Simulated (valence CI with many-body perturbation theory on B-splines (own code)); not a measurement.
**Mt3+: E2, M1 decay**

Calculated by relativistic CI+MBPT: six valence electrons over a frozen Dirac-Fock core [Rn] 5f14, radial functions for each j: 7 s, 7 p, 8 d, 6 f, 4 g, 1 h, with the one-electron correlation potential Σ1 (screened to all orders), the two-electron term Σ2, the three-electron term Σ3, Breit, model QED; selected single and double excitations, second order for the rest, scaled by the run's own slope (own B-spline code, finite nucleus).

No measured levels were compared; by estimate terms of the open shell hold to 2 to 4 % of their energy, and close levels can change places; different configurations can be misplaced against each other by 1,000 to 8,000 cm⁻¹. Among the levels kept, up to 2000 cm⁻¹ of a level comes from second order outside the variational space, and about a tenth of that is noise between levels of different J, which matters for small intervals. Only levels of the ground parity were solved; by the run's estimate the other parity begins above the list, which can be wrong where configurations are misplaced. The start configuration was taken from a lighter ion of the sequence.

Lines 51 to 100 of 114 in falling wavelength, among levels below 37611 cm⁻¹, chosen from the decays that carry over 1 % of a level's rate. Wavelengths and rates use the calculated energies, so an error of 2000 cm⁻¹ moves a line at 7299 Å by 15 % and its rate by three times that or more. Electric multipoles are in the length gauge, E1 and E2 with the static RPA response of the core. Weak lines are less certain than strong ones. Lines between different terms over intervals too small for the method are left out, as are lines whose strength nearly cancels. Where a level lies close to another of its J and parity, the split of strength between their lines is uncertain. The highest levels of a list are the least certain. Branching is blank where the lifetime is uncertain.

Levels are named by their leading jj configuration (3d3/2^4 stands for four electrons in 3d with j = 3/2), which in mixed levels can hold well under half, so a name can repeat and another be missing. Letters in brackets count levels of one name in rising energy.

```
λ vac (Å)                         Upper                         Lower  Type   A (s⁻¹)  Branch %
     7299  (6d3/2^3 6d5/2^2 7s) J=3 [a]    (6d3/2^4 6d5/2 7s) J=3 [b]    M1  2.94e+00          
     7204  (6d3/2^3 6d5/2^2 7s) J=4 [b]    (6d3/2^4 6d5/2 7s) J=3 [b]    M1  9.09e+00      15.3
     7143  (6d3/2^3 6d5/2^2 7s) J=4 [c]  (6d3/2^3 6d5/2^2 7s) J=4 [a]    M1  1.21e+01      40.8
     7056         (6d3/2^2 6d5/2^4) J=0     (6d3/2^3 6d5/2^3) J=1 [a]    M1  1.50e+02      99.9
     6851  (6d3/2^3 6d5/2^2 7s) J=3 [b]    (6d3/2^4 6d5/2 7s) J=3 [b]    M1  6.07e+00          
     6679      (6d3/2^3 6d5/2^2 7s) J=1    (6d3/2^4 6d5/2 7s) J=2 [b]    M1  1.69e+01      26.7
     6581  (6d3/2^3 6d5/2^2 7s) J=2 [a]    (6d3/2^4 6d5/2 7s) J=2 [a]    M1  9.24e+00      13.2
     6516    (6d3/2^4 6d5/2 7s) J=3 [b]    (6d3/2^4 6d5/2 7s) J=3 [a]    M1  6.00e+01      91.6
     6304  (6d3/2^3 6d5/2^2 7s) J=3 [c]    (6d3/2^4 6d5/2 7s) J=2 [b]    M1  2.88e+00       1.6
     6255  (6d3/2^3 6d5/2^2 7s) J=2 [c]    (6d3/2^4 6d5/2 7s) J=2 [b]    M1  2.69e+00       4.2
     5979         (6d3/2^3 6d5/2^3) J=2    (6d3/2^4 6d5/2 7s) J=3 [b]    M1  2.17e+00       2.5
     5974      (6d3/2^3 6d5/2^2 7s) J=1     (6d3/2^3 6d5/2^3) J=1 [a]    M1  2.80e+00       4.4
     5963         (6d3/2^3 6d5/2^3) J=4    (6d3/2^4 6d5/2 7s) J=3 [b]    M1  2.18e+00       6.1
     5632  (6d3/2^3 6d5/2^2 7s) J=2 [c]     (6d3/2^3 6d5/2^3) J=1 [a]    M1  6.94e-01       1.1
     5571      (6d3/2^3 6d5/2 7s^2) J=1    (6d3/2^4 6d5/2 7s) J=2 [b]    M1  4.96e+01      46.6
     5453      (6d3/2^3 6d5/2^2 7s) J=1    (6d3/2^4 6d5/2 7s) J=3 [b]    E2  7.71e-01       1.2
     5363         (6d3/2^4 6d5/2^2) J=0    (6d3/2^4 6d5/2 7s) J=2 [b]    E2  8.81e-01       1.9
     5343    (6d3/2^4 6d5/2 7s) J=2 [b]    (6d3/2^4 6d5/2 7s) J=3 [a]    M1  2.23e+00      24.6
     5317  (6d3/2^3 6d5/2^2 7s) J=2 [b]    (6d3/2^4 6d5/2 7s) J=2 [a]    M1  6.00e+01      67.5
     5256      (6d3/2^3 6d5/2^2 7s) J=5         (6d3/2^4 6d5/2^2) J=4    M1  2.28e+00      40.1
     5256      (6d3/2^3 6d5/2^2 7s) J=5         (6d3/2^4 6d5/2^2) J=4    E2  4.80e-01       8.4
     5234        (6d3/2^4 7s^2) J=0 [b]    (6d3/2^4 6d5/2 7s) J=2 [a]    E2  1.30e+00      93.3
     5200  (6d3/2^3 6d5/2^2 7s) J=3 [c]    (6d3/2^4 6d5/2 7s) J=3 [b]    M1  3.83e+01      21.9
     5166  (6d3/2^3 6d5/2^2 7s) J=2 [c]    (6d3/2^4 6d5/2 7s) J=3 [b]    M1  7.18e+00      11.3
     5158      (6d3/2^3 6d5/2^2 7s) J=6         (6d3/2^4 6d5/2^2) J=4    E2  4.50e-01      99.9
     5104     (6d3/2^3 6d5/2^3) J=1 [b]    (6d3/2^4 6d5/2 7s) J=2 [a]    M1  4.37e+01      49.5
     5094  (6d3/2^3 6d5/2^2 7s) J=3 [a]         (6d3/2^4 6d5/2^2) J=4    M1  2.36e+01          
     5072      (6d3/2^3 6d5/2 7s^2) J=1     (6d3/2^3 6d5/2^3) J=1 [a]    M1  4.95e+00       4.7
     5048  (6d3/2^3 6d5/2^2 7s) J=4 [b]         (6d3/2^4 6d5/2^2) J=4    M1  3.92e+01      66.2
     4936  (6d3/2^3 6d5/2^2 7s) J=3 [a]    (6d3/2^4 6d5/2 7s) J=2 [a]    M1  4.49e+00          
     4899         (6d3/2^4 6d5/2^2) J=0     (6d3/2^3 6d5/2^3) J=1 [a]    M1  4.21e+01      88.5
     4832     (6d3/2^3 6d5/2^3) J=1 [b]        (6d3/2^4 7s^2) J=0 [a]    M1  3.48e+01      39.4
     4738  (6d3/2^3 6d5/2^2 7s) J=4 [c]    (6d3/2^4 6d5/2 7s) J=3 [b]    M1  4.05e-01       1.4
     4726  (6d3/2^3 6d5/2^2 7s) J=3 [b]    (6d3/2^4 6d5/2 7s) J=2 [a]    M1  1.28e+00          
     4651         (6d3/2^3 6d5/2^3) J=3    (6d3/2^4 6d5/2 7s) J=3 [a]    M1  1.28e+01      27.3
     4454  (6d3/2^3 6d5/2^2 7s) J=4 [a]    (6d3/2^4 6d5/2 7s) J=3 [a]    M1  1.56e+01      37.3
     4405         (6d3/2^3 6d5/2^3) J=4         (6d3/2^4 6d5/2^2) J=4    M1  2.49e+01      69.8
     4395         (6d3/2^3 6d5/2^3) J=5         (6d3/2^4 6d5/2^2) J=4    M1  9.87e+00      91.8
     4295         (6d3/2^3 6d5/2^3) J=2    (6d3/2^4 6d5/2 7s) J=2 [a]    M1  1.11e+00       1.3
     4286         (6d3/2^3 6d5/2^3) J=4    (6d3/2^4 6d5/2 7s) J=2 [a]    E2  5.30e-01       1.5
     4170  (6d3/2^3 6d5/2^2 7s) J=2 [a]    (6d3/2^4 6d5/2 7s) J=3 [a]    M1  5.32e+01      75.8
     4016      (6d3/2^3 6d5/2^2 7s) J=1    (6d3/2^4 6d5/2 7s) J=2 [a]    M1  6.93e+00      10.9
     3974  (6d3/2^3 6d5/2^2 7s) J=3 [c]         (6d3/2^4 6d5/2^2) J=4    E2  2.40e+00       1.4
     3955  (6d3/2^3 6d5/2^2 7s) J=2 [c]         (6d3/2^4 6d5/2^2) J=4    E2  1.48e+00       2.3
     3877  (6d3/2^3 6d5/2^2 7s) J=3 [c]    (6d3/2^4 6d5/2 7s) J=2 [a]    M1  2.12e+01      12.1
     3859  (6d3/2^3 6d5/2^2 7s) J=2 [c]    (6d3/2^4 6d5/2 7s) J=2 [a]    M1  8.58e+00      13.5
     3853         (6d3/2^3 6d5/2^3) J=6         (6d3/2^4 6d5/2^2) J=4    E2  9.82e-02          
     3846      (6d3/2^3 6d5/2^2 7s) J=1        (6d3/2^4 7s^2) J=0 [a]    M1  2.16e+01      34.0
     3699  (6d3/2^3 6d5/2^2 7s) J=4 [c]         (6d3/2^4 6d5/2^2) J=4    M1  3.08e+00      10.4
     3699  (6d3/2^3 6d5/2^2 7s) J=4 [c]         (6d3/2^4 6d5/2^2) J=4    E2  1.19e+00       4.0
```

Time and hardware: the run behind this took 36 min on one thread of Intel Xeon at 2.3 GHz. The host was shared with other jobs.
